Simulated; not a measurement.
Results of a calculation; reference values are marked as such.
All-electron atom: Mt I in [Rn] 5f14 6d7 7s1.75 6f0.25 (fractional occupations, a model configuration). Code: a radial shooting solver on a logarithmic mesh with Libxc functionals. Model: scalar-relativistic Kohn-Sham, SCAN, spin-polarised, spherical densities, finite nucleus; open shells are filled with parallel spins first (spin-orbit coupling, left out, can overturn this in heavy ions); meta-GGA in the generalised Kohn-Sham scheme; Fermi nuclear charge, rms radius 6.02 fm (estimated from 0.836 A^(1/3) + 0.57 fm).

Normalised radial functions P(r) = r R(r), r in bohr:

```
   r/bohr * 5f down, o 6d up (the largest magnitude, 1.2, reaches the edge; | marks zero, & curves that meet)
 0.002728                             &
 0.004931                             &
 0.008913                             &
  0.01624                             *o
  0.02936                             * o
  0.05307                             | * o
  0.09592                             |  o     *
   0.1734                        o    |               *
   0.3134                             &
   0.5665  *                          |       o
    1.024          *       o          |
    1.851            o            *   |
    3.346                      o      *
    6.097                            o*
    11.02                             &
    19.92                             &
    36.01                             &
    65.09                             &
    117.7                             &
```

5f down: eigenvalue -51.772 eV, 1 radial node at r = 0.316 bohr, <r> = 0.773 bohr, 90 % of the charge inside 1.18 bohr. 6d up: eigenvalue -8.468 eV, 3 radial nodes at r = 0.123, 0.315, 0.752 bohr, <r> = 1.95 bohr, 90 % of the charge inside 3.00 bohr.

The run behind this took 1.1 s on one thread (processor not recorded).
